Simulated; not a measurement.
Reactions of CH₆ClNSSi, SMILES `NC(S)[SiH2]Cl`.

Gas-phase electronic energies from the program, PBE0-D4/def2-TZVP geometries. CBS: MP2 limit from def2 TZ/QZ plus the TZ coupled-cluster correction, frozen cores. This one scheme is used for every species, atoms too. DFT in def2-TZVPP. Open shells (•) are unrestricted, without spin–orbit coupling. Spin–orbit coupling would lower the free atoms: a little for C, Cl, S, Si. For Se outer-core shells are correlated without core-valence functions, so the limit isn't a true one: a few kJ/mol of doubt a bond, and 10 to 20 or more in all where bonds break to atoms. Scalar relativity is left out up to krypton. Each species was taken in one conformer, which may not be the lowest.

| reaction | HF/CBS(def2) (kJ/mol) | r2SCAN-D4 (kJ/mol) | CCSD(T)/CBS(def2) (kJ/mol) |
| --- | --- | --- | --- |
| `NC(S)[SiH2]Cl` + CH₄ → `CC(N)S` + `[SiH3]Cl` | 18 | 41 | 35 |
| `NC(S)[SiH2]Cl` → `NCS` + `[SiH]Cl` | 166 | 210 | 195 |
| `NC(S)[SiH2]Cl` + H–F → `NC(F)[SiH2]Cl` + H₂S | -16 | 1 | 19 |
| `NC(S)[SiH2]Cl` + `C[SiH3]` → `NC(S)C[SiH3]` + `[SiH3]Cl` | 27 | 37 | 31 |
| `NC(S)[SiH2]Cl` + H₂Se → `Cl[SiH2][SeH]` + `NCS` | -75 | -59 | -61 |
| `NC(S)[SiH2]Cl` + H₂ → `NC[SiH2]Cl` + H₂S | -100 | -62 | -65 |
| `NC(S)[SiH2]Cl` + H₂ → `NC([SiH3])S` + HCl | 61 | 83 | 77 |
| `NC(S)[SiH2]Cl` → C• + Cl• + 6 H• + N• + S• + Si• | 2543 | 3620 | 3623 |
| `NC(S)[SiH2]Cl` + `N[SiH3]` → `[SiH3]N[SiH2]Cl` + `NCS` | -97 | -72 | -76 |
| `NC(S)[SiH2]Cl` + `C=N` → `C=N[SiH2]Cl` + `NCS` | -76 | -54 | -52 |

Largest T1 diagnostic: 0.013, for `[SiH]Cl`.

Wall-clock times of runs on species here (2 to 14 atoms): PBE0-D4/def2-TZVPP single point (21 runs), 0.05 to 4.5 s each; r2SCAN-D4/def2-TZVPP single point (21 runs), 0.2 to 7.5 s each; PBE0-D4/def2-TZVP relaxation (21 runs), 0.15 to 65 s each; PBE0-D4/def2-TZVP vibrational analysis (19 runs), 0.15 s to 3.6 min each. They ran on 2 to 4 threads of various AMD EPYC, Arm Neoverse and Intel Xeon processors (where recorded). Some hosts were shared, so the times are rough. The program was a development build.
